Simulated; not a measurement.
Program: an electronic-structure code. Geometries: PBE0-D4/def2-TZVP. ΔE: electronic, gas phase. CCSD(T)/CBS adds triple-zeta CCSD(T) − MP2 to the extrapolated MP2 energy (def2 sets, frozen cores). DFT in def2-TZVPP. One conformer a species, not always the lowest.

`BCBO` + `[SiH3]CBS` → `BCBS` + `OBC[SiH3]`  (redistribution)

```tsv
level	ΔE (eV)
LDA (SPW92)	-0.01
PBE0-D4	-0.01
BHLYP-D4	-0.01
ωB97M-V	-0.01
r2SCAN0	-0.01
LC-ωPBE	-0.02
CCSD/def2-SVP	-0.04
MP2/CBS(def2)	-0.01
```

Problem. What does CCSD(T)/CBS give? (Estimate.)

Solution. The program gave: -0.01 eV. The listed levels differ from it by 0.00, 0.00, 0.00, 0.00, 0.00, -0.01, -0.03, 0.00 eV.

Largest T1 diagnostic among the species: 0.014.

Leaving LDA and LC-ωPBE aside and taking each functional with its dispersion term where it has one, the values, not all of them listed here, spread over 0.02 eV, from B2PLYP to revPBE-D4. At CCSD(T), def2-SVP lies −0.03 eV from the extrapolated value and def2-TZVPP −0.01 eV.

CCSD(T)/CBS has its own doubt, a few kJ/mol and more with outer-core shells, so smaller differences from it don't rank the levels.

Wall times of runs on species here (10 to 11 atoms): revPBE-D4/def2-TZVPP single point (4 runs), 1.8 to 8.6 s each; PBE0-D4/def2-TZVP vibrational analysis (4 runs), 99 s to 5.5 min each. They ran on 2 threads of various Arm Neoverse and Intel Xeon processors. The hosts were shared, and the program was a development build.
